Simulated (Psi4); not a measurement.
The Psi4 input:
```
memory 2 GB

molecule {
0 4
P     0.00000000    0.00000000    0.00000000
}

set {
  basis 6-311++g**
  reference uks
}

energy('cam-b3lyp')
print_variables()
```

Question: Estimate the number of basis functions that CAM-B3LYP/6-311++G** in Psi4 1.11 returns for this input.

Answer: 30

Question: What total energy does CAM-B3LYP/6-311++G** give?

Answer: -341.2718 Eh

The SCF converged on the atom's quartet ground state, with one unpaired electron in each 3p orbital.
